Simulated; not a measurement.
Exchange-correlation energy per electron (eV) across the periodic table, neutral atoms in their NIST ground configurations, period by period with the f blocks last; some elements are not shown. Calculated with a radial shooting solver on a logarithmic mesh with Libxc functionals: scalar-relativistic Kohn-Sham, r2SCAN, spin-unpolarised, spherical densities, finite nucleus; meta-GGA in the generalised Kohn-Sham scheme; Fermi nuclear charge, rms radius of each element as measured or else 0.836 A^(1/3) + 0.57 fm.

He -14.49
Li -16.37  Be -18.66  B -20.75  C -23.06  N -25.56  O -28.22  F -31.02  Ne -33.97
Mg -37.28  Al -38.81  Si -40.36  P -41.94  S -43.55  Cl -45.19  Ar -46.88
K -48.03  Ca -49.20  Sc -50.59  Ti -52.05  V -53.56  Cr -55.29  Mn -56.69  Fe -58.31  Co -59.96  Ni -61.65  Cu -63.61  Zn -65.12  Ga -66.51  Ge -67.87  As -69.22  Se -70.56  Br -71.90  Kr -73.24
Rb -74.34  Sr -75.44  Zr -77.76  Nb -79.03  Mo -80.26  Tc -81.40  Ru -82.76  Rh -84.04  Pd -85.45  Ag -86.63  Cd -87.78  In -88.88  Sn -89.97  Sb -91.06  Te -92.15  I -93.24  Xe -94.33
Cs -95.28  Ba -96.23  Lu -115.2  Hf -116.4  Ta -117.6  W -118.8  Re -120.1  Os -121.3  Ir -122.5  Pt -123.8  Au -125.0  Hg -126.2  Tl -127.3  Pb -128.4  Bi -129.5  Po -130.7  At -131.8  Rn -132.9
Fr -134.0  Ra -135.0  Lr -153.7  Rf -155.0  Db -156.3  Sg -157.6  Bh -158.9  Hs -160.3
La -97.22  Ce -98.39  Pr -99.74  Nd -101.0  Pm -102.2  Sm -103.4  Eu -104.7  Gd -105.8  Tb -107.3  Dy -108.6  Ho -109.9  Er -111.3  Tm -112.6  Yb -114.0
Ac -136.1  Th -137.2  Pa -138.4  U -139.6  Np -140.8  Pu -142.1  Am -143.4  Cm -144.5  Bk -145.9  Cf -147.2  Es -148.5  Fm -149.8  Md -151.1  No -152.5

Timing: 105 timed runs behind this needed 0.06 to 6 s of wall time each (median 0.17 s), on one thread (processor not recorded).
